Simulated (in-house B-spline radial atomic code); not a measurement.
The outermost shell (largest non-relativistic mean radius) with and without relativity; Dirac values are averaged over j. Computed with an all-electron radial atomic-structure program (B-spline basis): non-relativistic Hartree-Fock and Dirac-Hartree-Fock, averages of the configuration (point nuclei without relativity, finite nuclei with it).

```
ion           configuration  outermost shell  radius non-relativistic (bohr)  radius Dirac (bohr)  radius change (%)  level non-relativistic (eV)  level Dirac (eV)  spin-orbit splitting (eV)
Cl+            [Ne] 3s2 3p4               3p                          1.7126               1.7118          -0.046966                      -25.157           -25.144                    0.15055
Mn+            [Ar] 3d5 4s1               4s                          2.9746               2.9465           -0.94776                      -14.332           -14.482                          -
In+           [Kr] 4d10 5s2                ?                               ?                    ?                  ?                            ?                 ?                          ?
Gd+        [Xe] 4f7 5d1 6s1                ?                               ?                    ?                  ?                            ?                 ?                          ?
Rn+  [Xe] 4f14 5d10 6s2 6p5               6p                          2.4235               2.3442            -3.2744                      -19.903           -20.354                     4.4458
Fr+  [Xe] 4f14 5d10 6s2 6p6               6p                          2.3072               2.2313             -3.287                      -21.613           -22.146                     5.2819
Cm+            [Rn] 5f7 7s2               7s                          4.1744               3.6475            -12.622                      -10.486           -12.093                          -
```

Problem. Fill in the row of In+.

Solution. outermost shell: 5s; radius non-relativistic (bohr): 2.6868; radius Dirac (bohr): 2.5828; radius change (%): -3.8711; level non-relativistic (eV): -16.519; level Dirac (eV): -17.3.

Problem. Fill in the row of Gd+.

Solution. outermost shell: 6s; radius non-relativistic (bohr): 4.0893; radius Dirac (bohr): 3.8588; radius change (%): -5.6362; level non-relativistic (eV): -10.500; level Dirac (eV): -11.19.

Problem. Which member changes most?

Solution. Curium (Cm+): its 7s shell contracts by 12.6 %.

Cost: 14 timed runs behind this needed 0.05 to 2.5 s of wall time each (median 0.61 s), on one thread (processor not recorded).
